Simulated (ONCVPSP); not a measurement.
**LDA (Perdew-Wang 92) ONCV dataset for molybdenum (Mo), scalar-relativistic all-electron reference.**

```json
{"Element": "Mo", "Generator": "ONCVPSP 4.0.1", "Type": "optimised norm-conserving Vanderbilt (ONCV)", "Functional": "LDA (Perdew-Wang 92)", "Relativity": "scalar-relativistic", "Frozen core": "[Ar] 3d10", "Valence charge": "14", "Reference configuration": "4s2 4p6 4d5 5s0.5 5p0.5", "Partial waves": "4s+5s: rc 1.80 bohr, ncon 4, nbas 9, qcut 8.5 1/bohr, 3 projectors, debl 3.9 Ha; 4p+5p: rc 2.35 bohr, ncon 4, nbas 7, qcut 4.6 1/bohr, 3 projectors, debl 2.8 Ha; 4d: rc 0.50 bohr, ncon 5, nbas 9, qcut 19.6 1/bohr, 1 projector", "Local potential": "polynomial inside 0.45 bohr (lpopt 5, dvloc0 3 Ha)", "Core correction": "none"}
```

All-electron outer shells of the reference configuration (LDA (PZ), scalar-relativistic, ld1.x):

```csv
shell,level (eV),outermost node (bohr),outermost maximum (bohr)
3p,-379.59,0.17,0.38
3d,-222.00,–,0.32
4s,-65.12,0.51,0.99
4p,-39.29,0.52,1.06
5s,-4.81,1.34,2.89
4d,-4.59,0.53,1.38
5p,-1.57,1.54,4.00
```

Does this generation succeed?

No. ONCVPSP 4.0.1 stopped with "oncvpsp: lschvkbb ERROR 3 2 100": the bound-state solver with the separable projectors failed. The 4d radius of 0.50 bohr lies inside the outermost node of the all-electron wave at 0.53 bohr.

Run time: the ONCVPSP run behind this lasted 2.2 s of wall time on one thread (processor not recorded).
